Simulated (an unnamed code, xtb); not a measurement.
Ranking isomers of C3H4F2O2

10 gas-phase structures of C3H4F2O2, from a drawn sample of its isomers (lower ones may exist). Each was relaxed with GFN2-xTB; where two conformers were screened, the lower at r2SCAN-D4/def2-SVP is listed:

A. `CC(=O)OC(F)F`, a singlet
B. `O=C(O)[C@H](F)CF`, a singlet
C. `F[C@@H]1OC[C@H](F)O1`, a singlet
D. `FC1(F)OCCO1`, a singlet
E. `FC1(F)COCO1`, a singlet
F. `O=COCC(F)F`, a singlet
G. `COC(=O)C(F)F`, a singlet
H. `O=C(O)CC(F)F`, a singlet
I. `F[C@@H]1OCO[C@H]1F`, a singlet
J. `CC(F)(F)OC=O`, a singlet

Question: Which do you expect lowest at r2SCAN-D4/def2-SVP, and how would the others follow?

Answer: Calculated order at r2SCAN-D4/def2-SVP: H (0.0), A (1.0), J (2.5), D (12.5), B (15.8), F (15.9), G (18.4), C (18.4), E (20.8), I (25.1) kcal/mol. Less than 1 kcal/mol parts H and A; B and F; G and C, so the order within those pairs means little.

Energies above the lowest of each column, in kcal/mol; the last columns are at PBE-D3(BJ)/def2-SVP geometries and were run for some of them only (a dash: not run or not comparable):

```json
{"structure": "H", "GFN2-xTB": "9.1", "HF/STO-3G": "35.2", "r2SCAN-D4/def2-SVP": "0.0", "PBE-D3(BJ)/def2-SVP": "0.0", "CCSD(T)/def2-SVP + ΔMP2/def2-TZVPP": "0.0"}
{"structure": "A", "GFN2-xTB": "7.2", "HF/STO-3G": "24.8", "r2SCAN-D4/def2-SVP": "1.0", "PBE-D3(BJ)/def2-SVP": "1.6", "CCSD(T)/def2-SVP + ΔMP2/def2-TZVPP": "3.3"}
{"structure": "J", "GFN2-xTB": "11.3", "HF/STO-3G": "27.2", "r2SCAN-D4/def2-SVP": "2.5", "PBE-D3(BJ)/def2-SVP": "3.5", "CCSD(T)/def2-SVP + ΔMP2/def2-TZVPP": "5.7"}
{"structure": "D", "GFN2-xTB": "0.0", "HF/STO-3G": "0.0", "r2SCAN-D4/def2-SVP": "12.5", "PBE-D3(BJ)/def2-SVP": "13.7", "CCSD(T)/def2-SVP + ΔMP2/def2-TZVPP": "–"}
{"structure": "B", "GFN2-xTB": "18.5", "HF/STO-3G": "47.0", "r2SCAN-D4/def2-SVP": "15.8", "PBE-D3(BJ)/def2-SVP": "14.3", "CCSD(T)/def2-SVP + ΔMP2/def2-TZVPP": "–"}
{"structure": "F", "GFN2-xTB": "20.0", "HF/STO-3G": "41.4", "r2SCAN-D4/def2-SVP": "15.9", "PBE-D3(BJ)/def2-SVP": "15.5", "CCSD(T)/def2-SVP + ΔMP2/def2-TZVPP": "–"}
{"structure": "G", "GFN2-xTB": "22.1", "HF/STO-3G": "40.1", "r2SCAN-D4/def2-SVP": "18.4", "PBE-D3(BJ)/def2-SVP": "–", "CCSD(T)/def2-SVP + ΔMP2/def2-TZVPP": "–"}
{"structure": "C", "GFN2-xTB": "5.6", "HF/STO-3G": "7.4", "r2SCAN-D4/def2-SVP": "18.4", "PBE-D3(BJ)/def2-SVP": "–", "CCSD(T)/def2-SVP + ΔMP2/def2-TZVPP": "–"}
{"structure": "E", "GFN2-xTB": "9.7", "HF/STO-3G": "6.9", "r2SCAN-D4/def2-SVP": "20.8", "PBE-D3(BJ)/def2-SVP": "–", "CCSD(T)/def2-SVP + ΔMP2/def2-TZVPP": "–"}
{"structure": "I", "GFN2-xTB": "12.7", "HF/STO-3G": "16.3", "r2SCAN-D4/def2-SVP": "25.1", "PBE-D3(BJ)/def2-SVP": "–", "CCSD(T)/def2-SVP + ΔMP2/def2-TZVPP": "–"}
```

CCSD(T)/def2-SVP + ΔMP2/def2-TZVPP puts H lowest of those it was run on; GFN2-xTB picks D, HF/STO-3G picks D. Flexible structures stand in one conformer each, not always the lowest. Frequencies (GFN2-xTB) were run for A, H, J alone. ΔMP2 is the change of the MP2 energy from the smaller to the larger basis.

Over these structures GFN2-xTB departs from r2SCAN-D4/def2-SVP by 8.6 kcal/mol on average once a common shift is removed. The r2SCAN-D4/def2-SVP energy: about 2.4 s on a shared host (unnamed code, xtb 6.7.1).

Hardware for the timed runs behind this: 2 threads of Arm Neoverse V1. The machines were shared with other jobs. The unnamed code was a development build.
